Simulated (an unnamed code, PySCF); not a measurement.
Process, species as SMILES: C#CB(Cl)Cl [dichloro(ethynyl)borane] -> [C]#CB(Cl)Cl + H atom (the C-H bond at the site shown breaks; other sites are not compared here)
Each molecule is optimised on its own at B3LYP-D3(BJ)/def2-TZVP (unnamed code). Frequencies are from the unnamed code or PySCF. Unstable Hartree-Fock reference: [C]#CB(Cl)Cl. Markedly spin-contaminated UHF reference, which strains HF, MP2 and, less, CCSD(T): [C]#CB(Cl)Cl.

Property: bond dissociation energy (0 K, with B3LYP-D3(BJ) harmonic zero-point energies), in kcal/mol. Correlated levels leave the core frozen unless marked. UHF or UKS for open shells. Spin-orbit coupling is left out. Non-relativistic. 

```tsv
level	program	bond dissociation energy (kcal/mol)
PBE/def2-TZVPD	unnamed code	127.2
B3LYP/def2-TZVPD	unnamed code	130.8
BHLYP/def2-TZVPD	unnamed code	130.8
r2SCANh/def2-TZVPD	unnamed code	128.1
RPA@PBE/cc-pV(T+d)Z	unnamed code	125.2
RI-MP2/cc-pV(Q+d)Z	unnamed code	153.1
CCSD/cc-pV(Q+d)Z	unnamed code	131.1
CCSD(T)/STO-3G	unnamed code	130.8
CCSD(T)/6-31G	unnamed code	115.9
```
